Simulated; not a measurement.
All-electron atom: Rg in [Rn] 5f14 6d10 7s1 (a chosen configuration; the ground configuration is not known).

All-electron calculation, Dirac Kohn-Sham, PBE, spin-unpolarised, spherical densities, finite nucleus; Fermi nuclear charge, rms radius 6.05 fm (estimated from 0.836 A^(1/3) + 0.57 fm). Program: a radial shooting solver on a logarithmic mesh with Libxc functionals.

Energy parts (hartree):
part                        energy
total                  -46197.3917
kinetic                 65257.2974
electron-nucleus      -127313.3543
Hartree                 16549.0321
exchange-correlation     -690.3670

Orbitals (lengths in bohr, moments of r in powers of bohr):
1s1/2: occ. 2; eigenvalue (hartree) -6861.540; <1/r> 181.6; <r^2> 0.0001456
2s1/2: occ. 2; eigenvalue (hartree) -1387.463; <1/r> 48.51; <r^2> 0.002070
2p1/2: occ. 2; eigenvalue (hartree) -1352.162; <1/r> 49.16; <r^2> 0.001336
2p3/2: occ. 4; eigenvalue (hartree) -973.6840; <1/r> 28.44; <r^2> 0.002484
3s1/2: occ. 2; eigenvalue (hartree) -370.4166; <1/r> 17.03; <r^2> 0.01367
3p1/2: occ. 2; eigenvalue (hartree) -352.9378; <1/r> 17.09; <r^2> 0.01193
3p3/2: occ. 4; eigenvalue (hartree) -261.6650; <1/r> 11.58; <r^2> 0.01790
3d3/2: occ. 4; eigenvalue (hartree) -233.9985; <1/r> 11.48; <r^2> 0.01311
3d5/2: occ. 6; eigenvalue (hartree) -218.2159; <1/r> 10.64; <r^2> 0.01463
4s1/2: occ. 2; eigenvalue (hartree) -104.9370; <1/r> 7.246; <r^2> 0.06154
4p1/2: occ. 2; eigenvalue (hartree) -96.36407; <1/r> 7.176; <r^2> 0.05968
4p3/2: occ. 4; eigenvalue (hartree) -70.47402; <1/r> 5.303; <r^2> 0.08383
4d3/2: occ. 4; eigenvalue (hartree) -57.06468; <1/r> 5.135; <r^2> 0.07971
4d5/2: occ. 6; eigenvalue (hartree) -52.84035; <1/r> 4.837; <r^2> 0.08661
4f5/2: occ. 6; eigenvalue (hartree) -35.23169; <1/r> 4.622; <r^2> 0.07446
4f7/2: occ. 8; eigenvalue (hartree) -33.99427; <1/r> 4.511; <r^2> 0.07750
5s1/2: occ. 2; eigenvalue (hartree) -26.71470; <1/r> 3.340; <r^2> 0.2392
5p1/2: occ. 2; eigenvalue (hartree) -22.89909; <1/r> 3.240; <r^2> 0.2484
5p3/2: occ. 4; eigenvalue (hartree) -15.55853; <1/r> 2.514; <r^2> 0.3461
5d3/2: occ. 4; eigenvalue (hartree) -9.98304; <1/r> 2.309; <r^2> 0.3929
5d5/2: occ. 6; eigenvalue (hartree) -8.93779; <1/r> 2.186; <r^2> 0.4280
6s1/2: occ. 2; eigenvalue (hartree) -4.58390; <1/r> 1.470; <r^2> 1.016
6p1/2: occ. 2; eigenvalue (hartree) -3.23665; <1/r> 1.356; <r^2> 1.172
5f5/2: occ. 6; eigenvalue (hartree) -2.40765; <1/r> 1.801; <r^2> 0.6101
5f7/2: occ. 8; eigenvalue (hartree) -2.19366; <1/r> 1.753; <r^2> 0.6410
6p3/2: occ. 4; eigenvalue (hartree) -1.76970; <1/r> 1.037; <r^2> 1.801
7s1/2: occ. 1; eigenvalue (hartree) -0.30836; <1/r> 0.4980; <r^2> 7.573
6d3/2: occ. 4; eigenvalue (hartree) -0.30021; <1/r> 0.7435; <r^2> 3.648
6d5/2: occ. 6; eigenvalue (hartree) -0.20012; <1/r> 0.6744; <r^2> 4.511
7p1/2: occ. 0; eigenvalue (hartree) -0.08668; <1/r> 0.3613; <r^2> 15.02

The highest occupied level is 6d5/2 at -5.446 eV. The density falls to 0.001 e/bohr^3 at r = 4.37 bohr. Summed over all electrons, <r^2> = 78.87 bohr^2, which gives a Langevin (diamagnetic) susceptibility term of -62.5 x 10^-6 cm^3/mol.

The run behind this took 0.23 s of wall time on one thread of Intel Xeon Platinum 8375C. The host was shared, so the time is rough.
